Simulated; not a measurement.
Consider the substitution at a C–Al bond: `[AlH2][CH2][SiH2][GeH3]` + HCl → `ClC[SiH2][GeH3]` + `[AlH3]`.

Calculated with an electronic-structure code (gas phase, PBE0-D4/def2-TZVP geometries, no zero-point term in ΔE). CCSD(T)/CBS adds triple-zeta CCSD(T) − MP2 to the extrapolated MP2 energy (def2 sets, frozen cores). This one scheme is used for every species. For Ge outer-core shells are correlated without core-valence functions, which leaves a few kJ/mol of doubt a bond. Scalar relativity is left out up to krypton. One conformer a species, not always the lowest.

`[AlH2][CH2][SiH2][GeH3]`:

Cartesian coordinates in Å:
```
Al 1.140 -1.185 -0.634
C 0.373 -0.903 1.172
Si -1.146 0.133 0.924
Ge -0.405 1.537 -0.860
H 2.702 -1.024 -0.879
H 0.211 -1.928 -1.692
H 1.095 -0.369 1.799
H 0.131 -1.849 1.666
H -1.612 0.957 2.074
H -2.295 -0.663 0.418
H 0.314 2.836 -0.463
H -1.298 1.799 -2.080
H 0.790 0.660 -1.446
```

HCl:

```xyz
2

Cl   -0.380   -0.507   -0.085
H     0.380    0.507    0.085
```

`ClC[SiH2][GeH3]`:

```xyz
11

Cl    2.159   -0.776   -1.022
C     0.449   -0.680   -1.531
Si   -0.667   -0.652   -0.006
Ge   -0.071    1.158    1.417
H     0.337    0.224   -2.131
H     0.248   -1.542   -2.166
H    -2.075   -0.503   -0.471
H    -0.535   -1.949    0.707
H     0.084    2.444    0.586
H     1.247    0.885    2.154
H    -1.176    1.391    2.462
```

`[AlH3]`:

Cartesian coordinates in Å:
```
Al 0.000 0.000 0.000
H 1.188 0.656 -0.820
H -1.443 0.657 -0.032
H 0.255 -1.313 0.853
```

```tsv
species	CCSD/CBS(def2) energy (Eh)
`[AlH2][CH2][SiH2][GeH3]`	-2650.63817
HCl	-460.37334
`ClC[SiH2][GeH3]`	-2867.19618
`[AlH3]`	-243.77889
```

(1) Work out ΔE.

Largest T1 diagnostic among the species: 0.012.

## Answers

(1) ΔE = (-2867.19618) + (-243.77889) − (-2650.63817) − (-460.37334) = 0.03644 Eh = +95.7 kJ/mol. CCSD(T)/CBS gives +98.9 kJ/mol.

In def2-TZVPP, CCSD(T) changes the Hartree–Fock value by +31.3 kJ/mol (the triples alone add +3.3 kJ/mol) and MP2 changes it by +34.2 kJ/mol. The D4 term adds +5.9 kJ/mol with B3LYP and +3.2 kJ/mol with PBE0; it sums over pairs of atoms, weighted by their polarisabilities, and B3LYP, whose exchange is more repulsive, gets the larger term.

B3LYP here is the variant with VWN-RPA as its local correlation; programs differ in this.

Wall-clock times of runs on species here (2 to 13 atoms): PBE0-D4/def2-TZVPP single point (4 runs), 0.2 to 4.4 s each; PBE0-D4/def2-TZVP vibrational analysis (3 runs), 1.5 s to 3.5 min each; PBE0-D4/def2-TZVP relaxation (4 runs), 0.65 s to 2.1 min each; CCSD(T)/def2-TZVPP single point (4 runs), 0.25 s to 3.8 min each. They ran on 2 to 4 threads of Arm Neoverse V1 or Arm Neoverse V2 (where recorded). Some hosts were shared, so the times are rough. The program was a development build.
